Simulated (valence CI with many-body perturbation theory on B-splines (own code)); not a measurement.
**Level structure of Db³³⁺**

Computed by relativistic CI+MBPT: four valence electrons over a frozen Dirac-Fock core [Xe] 4f14, radial functions for each j: 7 s, 7 p, 8 d, 6 f, 4 g, 1 h, with the one-electron correlation potential Σ1, the two-electron term Σ2, the three-electron term Σ3, Breit, model QED; selected CI, second order for the rest, scaled by the run's own slope (own B-spline code, finite nucleus).

No measured spectrum was set against this ion. As an estimate, large intervals hold to a few tenths of a per cent, small ones and those within an open d or f shell to about a per cent. Excitations out of the core, of the other parity, are not computed and may begin above about 112 eV (a cautious bound); beyond it only levels of the ground parity were kept, without lifetimes.

Levels 1 to 34 of 34, with energies above the lowest level, (5d3/2^4) J=0. "Leading %" is the weight of the configuration and term that name the level; weights of strongly mixed levels are sums over their largest components and can fall short. In the jj column 3d3/2^4 stands for four electrons in 3d with j = 3/2.

```tsv
No.	Configuration	Term	J	E (cm⁻¹)	Leading %	Leading jj	g	Second component
1	5d4	3P	0	0	61	5d3/2^4 (99 %)		24 % 5d4 5D
2	5d4	5D	1	190810	55	5d3/2^3 5d5/2 (99 %)	1.498	44 % 5d4 3P
3	5d4	3F	4	221280	28	5d3/2^3 5d5/2 (99 %)	1.061	25 % 5d4 1G
4	5d4	5D	2	226760	28	5d3/2^3 5d5/2 (97 %)	1.190	19 % 5d4 3D
5	5d4	3F	3	233880	31	5d3/2^3 5d5/2 (98 %)	1.107	20 % 5d4 3G
6	5d4	5D	2	402380	57	5d3/2^2 5d5/2^2 (98 %)	1.324	14 % 5d4 3P
7	5d4	5D	0	402840	67	5d3/2^2 5d5/2^2 (99 %)		23 % 5d4 1S
8	5d4	3H	4	411630	40	5d3/2^2 5d5/2^2 (99 %)	1.143	33 % 5d4 5D
9	5d4	5D	3	413880	48	5d3/2^2 5d5/2^2 (97 %)	1.194	28 % 5d4 3G
10	5d4	3H	5	425130	66	5d3/2^2 5d5/2^2 (100 %)	1.087	34 % 5d4 3G
11	5d4	3D	1	434250	44	5d3/2^2 5d5/2^2 (98 %)	1.051	39 % 5d4 3P
12	5d4	1I	6	434270	55	5d3/2^2 5d5/2^2 (100 %)	1.072	45 % 5d4 3H
13	5d4	3F	3	441420	45	5d3/2^2 5d5/2^2 (99 %)	1.056	22 % 5d4 3G
14	5d4	3G	4	445340	52	5d3/2^2 5d5/2^2 (99 %)	1.036	40 % 5d4 1G
15	5d4	3F	2	447420	34	5d3/2^2 5d5/2^2 (98 %)	1.073	29 % 5d4 3P
16	5d4	3F	2	476200	53	5d3/2^2 5d5/2^2 (98 %)	0.972	28 % 5d4 3P
17	5d4	3F	4	486960	64	5d3/2^2 5d5/2^2 (98 %)	1.179	30 % 5d4 1G
18	5d4	1D	2	515300	48	5d3/2^2 5d5/2^2 (97 %)	1.096	25 % 5d4 3P
19	5d4	1S	0	553310	52	5d3/2^2 5d5/2^2 (94 %)		47 % 5d4 3P
20	5d4	5D	4	624090	42	5d3/2 5d5/2^3 (98 %)	1.181	23 % 5d4 3H
21	5d4	3F	3	625910	40	5d3/2 5d5/2^3 (98 %)	1.225	34 % 5d4 5D
22	5d4	3D	1	637220	45	5d3/2 5d5/2^3 (98 %)	1.043	30 % 5d4 3P
23	5d4	3G	5	642920	66	5d3/2 5d5/2^3 (100 %)	1.140	34 % 5d4 3H
24	5d4	3H	6	645830	55	5d3/2 5d5/2^3 (100 %)	1.089	45 % 5d4 1I
25	5d4	3F	2	659090	45	5d3/2 5d5/2^3 (98 %)	1.061	36 % 5d4 3P
26	5d4	3D	3	664280	36	5d3/2 5d5/2^3 (99 %)	1.089	29 % 5d4 1F
27	5d4	1S	0	679900	69	5d3/2 5d5/2^3 (92 %)		26 % 5d4 3P
28	5d4	3P	1	694880	87	5d3/2 5d5/2^3 (99 %)	1.397	10 % 5d4 3D
29	5d4	3F	3	696580	63	5d3/2 5d5/2^3 (100 %)	1.061	33 % 5d4 1F
30	5d4	1G	4	699590	62	5d3/2 5d5/2^3 (98 %)	1.055	24 % 5d4 3F
31	5d4	1D	2	705500	55	5d3/2 5d5/2^3 (95 %)	1.122	27 % 5d4 3P
32	5d4	3F	4	860440	45	5d5/2^4 (99 %)	1.173	21 % 5d4 1G
33	5d4	1D	2	880410	30	5d5/2^4 (97 %)	1.138	25 % 5d4 3P
34	5d4	3P	0	935130	56	5d5/2^4 (96 %)		40 % 5d4 1S
```

The ionisation energy to 5d3 4F_3/2 of the next ion comes out as 1089.9 eV (NIST: 1089 ± 5 eV (theoretical)). All 34 levels together are meant to be complete up to 904980 cm⁻¹.

Cost: the calculation behind this needed 94 s (wall time) on one thread of Intel Xeon at 2.3 GHz. The host was shared, so the time is rough.
